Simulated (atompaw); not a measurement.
Building the PAW (atompaw) potential for Rh (LDA (PW92), scalar-relativistic).

The input file (atompaw 4.2.0.5):

```
Rh 45
LDA-PW scalarrelativistic loggrid 1500 logderivrange -8 5 326
5 5 4 0 0 0
5 0 1
5 1 0
4 2 8
0 0 0
c
c
c
v
v
c
c
v
v
c
v
2
2.25 2.15 1.95 1.65
n
n
y
-0.05
n
custom rrkj gramschmidtortho sinc
3 0 ultrasoft
1.30
2.25
1.30
2.25
2.25
2.25
PWSCFOUT
UPFDX 0.0125d0 UPFXMIN -7.d0 UPFZMESH 45.d0
END
```

Command:

```bash
atompaw < Rh.input > Rh.log
```

Resulting log (summary file):

```
Completed calculations for Rh (AE)

 Exchange-correlation type: LDA, Perdew-Wang correlation

 Radial integration grid is logarithmic
 r0 =   1.9184428E-04 h =   8.6329924E-03   n =      1500 rmax =   8.0000000E+01

 Scalar relativistic calculation

 AEatom converged in  30 iterations
   nz     =  45.00
   delta  =       5.441546524251E-17

 All Electron Orbital energies:
  n  l      occupancy      energy
  1  0      2.0000000E+00 -1.6911347E+03
  2  0      2.0000000E+00 -2.4523537E+02
  3  0      2.0000000E+00 -4.3784244E+01
  4  0      2.0000000E+00 -6.0675431E+00
  5  0      1.0000000E+00 -3.3703001E-01
  2  1      6.0000000E+00 -2.1993307E+02
  3  1      6.0000000E+00 -3.5466189E+01
  4  1      6.0000000E+00 -3.7140473E+00
  5  1      0.0000000E+00 -7.1111395E-02
  3  2      1.0000000E+01 -2.2122290E+01
  4  2      8.0000000E+00 -4.5172463E-01

 Total energy
   Total                    :    -9559.00321477934267

 ---
 Completed calculations for Rh (SC)

 Exchange-correlation type: LDA, Perdew-Wang correlation

 Radial integration grid is logarithmic
 r0 =   1.9184428E-04 h =   8.6329924E-03   n =      1500 rmax =   8.0000000E+01

 Scalar relativistic calculation

 SCatom converged in   2 iterations
   nz     =  45.00
   delta  =       8.060667649741E-18

 Valence Electron Orbital energies:
  n  l      occupancy      energy
   4  0      2.0000000E+00 -6.0675431E+00
   5  0      1.0000000E+00 -3.3703001E-01
   4  1      6.0000000E+00 -3.7140473E+00
   5  1      0.0000000E+00 -7.1111394E-02
   4  2      8.0000000E+00 -4.5172463E-01

 Total energy
   Total                    :    -9559.00321477571561
   Valence                  :     -460.30365451677937

 PAW parameters:
       lmax =            2
         rc =    2.2626085760786969
        irc =         1087
   rc_shape =    2.1670129158761577
    rc_vloc =    1.9537373162651617
    rc_core =    1.6581454057156697
   Vloc: Non norm-conserving form with l= 3;e=   0.0000E+00
   Projector type: RRKJ pseudization + Gram-Schmidt ortho.
   Sinc^2 compensation charge shape zeroed at   2.1670E+00

 Number of basis functions     6
 No.   n  nodes  l      Energy         Cp coeff         Occ
  1    4    3    0   -0.6067543E+01  0.1000000E+01  0.2000000E+01
  2    5    4    0   -0.3370300E+00  0.6045126E+00  0.1000000E+01
  3    4    2    1   -0.3714047E+01  0.1000000E+01  0.6000000E+01
  4    5    3    1   -0.7111139E-01  0.1167876E+01  0.0000000E+00
  5    4    1    2   -0.4517246E+00  0.1000000E+01  0.8000000E+01
  6  999    2    2   -0.5000000E-01  0.5800517E-01  0.0000000E+00

 Eigenvalues of overlap operator (in the basis of projectors):
    1        2.34215695E-01
    2        3.71736086E-01
    3        4.38265536E-01
    4        6.86850093E+00
    5        1.67988501E+01
    6        1.55773858E+03

 Orbital leakage outside PAW augmentation regions
   orb  is_core?  %out_of_sphere
   1 0    T           0.00
   2 0    T           0.00
   3 0    T           0.00
   4 0    F           0.27
   5 0    F          78.99
   2 1    T           0.00
   3 1    T           0.00
   4 1    F           1.04
   5 1    F          94.76
   3 2    T           0.00
   4 2    F          16.53

 Summary of PAW energies
   Total valence energy     :   -460.28724964225256
   Smooth energy            :     -0.56215582099457
   One center               :   -459.72509382125799
   Smooth kinetic           :     66.69482350547975
   Vloc energy              :    -48.15026577208452
   Smooth exch-corr         :    -22.32319303410575
   One-center xc            :   -245.33281482721176
```

The run took about 3.7 s on one core of a shared server CPU.
